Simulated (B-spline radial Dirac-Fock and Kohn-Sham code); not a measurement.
Binding energies of Lv at several levels of theory

System: the Lv atom, [Rn] 5f14 6d10 7s2 7p4 (predicted ground configuration).

The density-functional columns are spherical, spin-unpolarised Dirac-Kohn-Sham results without Breit or QED terms: −ε is minus the orbital energy of the initial state and ΔSCF the difference of two total energies, and "half-occupied" is minus the orbital energy with half an electron removed (Slater transition state). The reference in the last column comes from Dirac-Fock ΔSCF + Breit + QED. All numbers are from a radial atomic solver, in eV; a selection of levels is shown. For the 1s level of heavy atoms much of the gap between ΔSCF and the reference is the Breit and QED part, -1737.1 eV here; for other levels the error of the functional can be larger.

```csv
level,PBE −ε,PBE0 −ε,LDA −ε,LDA ΔSCF,LDA half-occupied,Dirac-Fock
K,210980.5,211266.0,210829.6,212040.7,212042.6,210245.9
L1,43649.6,43770.7,43619.3,43860.6,43860.5,43768.8
L2,42722.5,42814.0,42703.8,43042.0,43041.7,42691.2
L3,29404.0,29494.0,29400.7,29604.4,29604.3,29558.3
M1,11800.6,11863.1,11792.4,11863.3,11863.2,11938.5
M2,11307.8,11361.6,11303.2,11382.9,11382.8,11403.2
M3,8067.2,8115.4,8066.5,8124.8,8124.7,8186.8
M4,7257.8,7298.7,7257.8,7329.8,7329.6,7350.2
M5,6731.3,6772.0,6731.5,6797.8,6797.7,6831.3
N1,3437.9,3471.8,3434.8,3464.1,3464.0,3528.3
N2,3187.4,3217.6,3185.8,3215.9,3215.8,3261.8
N3,2253.0,2279.6,2252.3,2276.6,2276.5,2328.5
N4,1856.0,1878.0,1855.8,1881.1,1881.0,1914.7
N5,1711.5,1732.8,1711.4,1735.5,1735.4,1769.9
N6,1191.9,1207.4,1192.3,1219.1,1219.0,1227.3
N7,1148.9,1164.3,1149.3,1175.4,1175.3,1185.2
O1,929.3,945.1,929.4,943.7,943.6,972.5
O2,813.8,827.6,814.3,828.5,828.4,849.4
O3,539.3,552.7,538.8,550.8,550.7,578.5
O4,369.2,379.4,369.0,380.5,380.5,397.1
O5,331.4,341.3,331.1,342.2,342.1,359.2
O6,128.2,133.4,128.3,138.4,138.4,138.6
O7,119.7,124.8,119.8,129.7,129.6,130.2
P1,188.3,194.9,188.7,196.8,196.7,206.0
P2,144.1,149.6,144.7,152.4,152.3,157.7
P4,29.09,31.45,29.30,35.05,34.98,33.84
P5,23.52,25.81,23.68,29.19,29.12,28.36
Q1,20.97,22.94,21.19,25.69,25.64,25.77
"Q2,3",6.19,6.63,6.42,9.79,9.75,8.76
```

Problem. Order the estimates of the K (1s) level by their distance from the Dirac-Fock value, nearest first.
A. LDA ΔSCF
B. LDA −ε
C. PBE −ε
D. LDA half-occupied
E. PBE0 −ε

Solution. B (583.7 eV), C (734.7 eV), E (1020.1 eV), A (1794.8 eV), D (1796.7 eV).

An eigenvalue near the reference for a deep level is a cancellation of errors: it lacks relaxation, carries self-interaction and omits Breit and QED terms.

Values without a named source are computed, but for edge energies of neutral atoms, which are taken from tables.
